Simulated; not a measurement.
Reactions of `F[SiH2]C#[C][GeH3]`.

Isolated molecules relaxed with PBE0-D4/def2-TZVP; ΔE leaves out vibrations. CCSD(T)/CBS adds triple-zeta CCSD(T) − MP2 to the extrapolated MP2 energy (def2 sets, frozen cores). This one scheme is used for every species. DFT in def2-TZVPP. B3LYP here is the variant with VWN-RPA as its local correlation; programs differ in this. Elements past krypton have def2 core potentials. For Ge, Sb, Se outer-core shells are correlated without core-valence functions, which leaves a few kJ/mol of doubt a bond. Scalar relativity is left out up to krypton. Each species was taken in one conformer, which may not be the lowest.

```tsv
reaction	CCSD(T)/CBS(def2) (kcal/mol)
`F[SiH2]C#[C][GeH3]` + H–F → `FC#[C][GeH3]` + `F[SiH3]`	44.3
`F[SiH2]C#[C][GeH3]` + `[SiH3]Cl` → `F[SiH2]C#C[SiH2]Cl` + GeH₄	?
`F[SiH2]C#[C][GeH3]` + `OC[SeH]` → `F[SiH2]OC[SeH]` + `C#[C][GeH3]`	-16.8
`F[SiH2]C#[C][GeH3]` → `C#C[SiH2]F` + `[GeH2]`	45.0
`F[SiH2]C#[C][GeH3]` + NH₃ → `NC#[C][GeH3]` + `F[SiH3]`	24.3
`F[SiH2]C#[C][GeH3]` + `N=C=O` → `O=C=[N][GeH3]` + `C#C[SiH2]F`	?
`F[SiH2]C#[C][GeH3]` + `[SiH3]P[SiH3]` → `[SiH3]C#[C][GeH3]` + `F[SiH2]P[SiH3]`	1.6
`F[SiH2]C#[C][GeH3]` + `[SbH3]` → `[GeH3][SbH2]` + `C#C[SiH2]F`	-8.0
```

Question: Fill in the missing values. (Best estimate.)

Answer: Computed: `F[SiH2]C#[C][GeH3]` + `[SiH3]Cl` → `F[SiH2]C#C[SiH2]Cl` + GeH₄: -4.3 kcal/mol; `F[SiH2]C#[C][GeH3]` + `N=C=O` → `O=C=[N][GeH3]` + `C#C[SiH2]F`: -5.4 kcal/mol.

Largest T1 diagnostic: 0.018, for `N=C=O`.

Wall times of runs on species here (2 to 10 atoms): PBE0-D4/def2-TZVPP single point (21 runs), 0.15 to 8.5 s each; PBE0-D4/def2-TZVP vibrational analysis (21 runs), 1.2 s to 9 min each. They ran on 2 to 4 threads of various AMD EPYC, Arm Neoverse and Intel Xeon processors (where recorded). Some hosts were shared, and the program was a development build.
